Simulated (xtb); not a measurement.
xtb input (GFN2-xTB):

```bash
xtb mol.xyz --gfn 2 --ohess tight --chrg 0 --uhf 1
```
mol.xyz:
```
15

C      2.22065640     0.35068025    -0.38351847
C      1.07913040    -0.44430395     0.08940656
C     -0.29396993     0.26641202    -0.17026935
C     -1.44419435    -0.54936037     0.25951154
O     -1.44221339    -1.63561479     0.80542008
C     -2.85974610     0.12562148     0.08630054
H      2.31961308     1.32567186     0.13691416
H      2.18499448     0.58456097    -1.44299096
H      3.13748743    -0.22298004    -0.16087828
H      1.00090513    -1.44363406    -0.48577663
H      1.15507811    -0.68987132     1.13347032
H     -0.35895192     0.47290347    -1.23679503
H     -0.30524142     1.24760943     0.32940714
H     -2.82375611     1.11660982     0.64776359
H     -3.61735059    -0.47133287     0.44938814
```

End of the output:

```
   ------------------------------------------------------------------------
    298.15    0.879654E-02    0.133356E+00    0.405646E-01    0.927917E-01
   ------------------------------------------------------------------------

         :::::::::::::::::::::::::::::::::::::::::::::::::::::
         ::                  THERMODYNAMIC                  ::
         :::::::::::::::::::::::::::::::::::::::::::::::::::::
         :: total free energy         -19.181948356441 Eh   ::
         ::.................................................::
         :: total energy              -19.274740046465 Eh   ::
         :: zero point energy           0.124559736436 Eh   ::
         :: G(RRHO) w/o ZPVE           -0.031768046412 Eh   ::
         :: G(RRHO) contrib.            0.092791690024 Eh   ::
         :::::::::::::::::::::::::::::::::::::::::::::::::::::

optimized geometry written to: xtbopt.xyz

           -------------------------------------------------
          | TOTAL ENERGY              -19.274740046465 Eh   |
          | TOTAL ENTHALPY            -19.141383766145 Eh   |
          | TOTAL FREE ENERGY         -19.181948356441 Eh   |
          | GRADIENT NORM               0.000327084882 Eh/α |
          | HOMO-LUMO GAP               4.837956113346 eV   |
           -------------------------------------------------

------------------------------------------------------------------------
------------------------------------------------------------------------
 total:
 SCF:
 ANC optimizer:
 analytical hessian:
```
